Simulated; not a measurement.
Ideal-gas functions of BrH₄NOSi, SMILES `N[SiH](O)Br` at 298.15 K and 1 bar, from a frequency run at PBE0-D4/def2-TZVP.

Molar mass 142.03 g/mol, point group C1 (symmetry number 1), electronic degeneracy 1, moments of inertia 77.8, 247.381, 301.883 u Å². Harmonic wavenumbers (cm⁻¹, unscaled): 169, 193, 245, 300, 328, 391, 435, 739, 804, 837, 881, 916, 960, 1571, 2271, 3611, 3713, 3904.

Use S(trans) = R[1.5 ln M + 2.5 ln T − 1.1517]; rotational temperatures θ = 24.2544 K / I; S(rot) = R[ln(√π/σ · √(T³/θAθBθC)) + 1.5]; for each mode x = 1.438777 ν̃/T, S = R[x/(eˣ − 1) − ln(1 − e⁻ˣ)] and H = RT x/(eˣ − 1); 1 cm⁻¹ = 0.0119627 kJ/mol; R = 8.31446 J/(mol·K).

Problem. By hand: the entropy, in J/(mol·K).

Solution. Translation 170.7. Rotation: θ = 0.3118, 0.098, 0.0803 K, giving 113.3. Vibration, mode by mode: 10.24, 9.20, 7.39, 5.93, 5.31, 4.17, 3.52, 1.10, 0.85, 0.75, 0.63, 0.55, 0.46, 0.04, 0.00, 0.00, 0.00, 0.00, in all 50.1. Electronic 0.0. Sum 334.1 J/(mol·K).

Problem. By hand: H − E and G − E in kJ/mol, counted from the electronic energy.

Solution. Zero-point energy ½ × 22268 × 0.0119627 = 133.2; thermal vibration 9.1; translation, rotation and pV give 4 RT = 9.9. H − E = 152.2 kJ/mol, and G − E = 152.2 − 298.15 × 334.1/1000 = 52.6 kJ/mol.

Vibration gives 15 % of the entropy. The sum counts one conformer and one mirror image; others add a mixing term.

Wall times of runs on this molecule (8 atoms): PBE0-D4/def2-TZVP relaxation, 17 s; PBE0-D4/def2-TZVP vibrational analysis, 53 s. They ran on 4 threads of Intel Xeon Platinum 8581C. The hosts were shared, and the program was a development build.
